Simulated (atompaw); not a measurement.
## PBE PAW (atompaw) dataset for iron (Fe), non-relativistic all-electron reference.

* Element: iron (Fe)
* Generator: atompaw 4.2.0.5
* Type: PAW
* Functional: PBE
* Relativity: non-relativistic
* Frozen core: [Ar]
* Valence charge: 8
* Reference configuration: 3d6 4s2 4p0
* Partial waves: 4s (bound): rc 2.40 bohr; 4s channel at 1.6 Ry: rc 2.40 bohr; 4p (bound, empty): rc 0.85 bohr; 4p channel at 3.7 Ry: rc 0.85 bohr; 3d (bound): rc 0.85 bohr; 3d channel at 3.6 Ry: rc 0.85 bohr
* Local potential: troulliermartins scheme with l = 3 at 0 Ry, radius 1.90 bohr
* Core correction: smooth core density matched at 1.45 bohr
* Augmentation charge: sinc compensation charge, radius 2.30 bohr; PAW radius 2.40 bohr; waves and projectors: custom rrkj vanderbiltortho

All-electron outer shells of the reference configuration (PBE, non-relativistic, ld1.x):

| shell | level (eV) | outermost node (bohr) | outermost maximum (bohr) |
| --- | --- | --- | --- |
| 3p | -59.63 | 0.30 | 0.72 |
| 3d | -7.78 | – | 0.71 |
| 4s | -5.20 | 1.01 | 2.44 |
| 4p | -1.35 | 1.11 | 3.33 |

Problem. Estimate the cutoffs (Ry, on a coarse ladder) from which the occupation-weighted sum of valence levels, in a spherical-Bessel basis at the reference potential, stays within 10 and 1 mRy of its value at 400 Ry.

Solution. 160 Ry and 260 Ry.

Problem. Does the potential have ghost states?

Solution. Ghost state, extra bound levels that the all-electron valence spectrum of the same l lacks: p at -59.1 eV. A true bound ghost makes a file unfit for plane-wave use.

Problem. Is the overlap operator S = 1 + Σ q|β⟩⟨β| positive definite (Bessel basis up to 400 Ry)?

Solution. Yes: its lowest eigenvalue is 0.38 (s channel).

Problem. Which valence shell sets the plane-wave cutoff?

Solution. 3d: its level needs 180 Ry to come within 1 mRy, against 6 Ry for 4s.

Time and hardware: the atompaw run behind this took 0.72 s of wall time on one thread (processor not recorded).
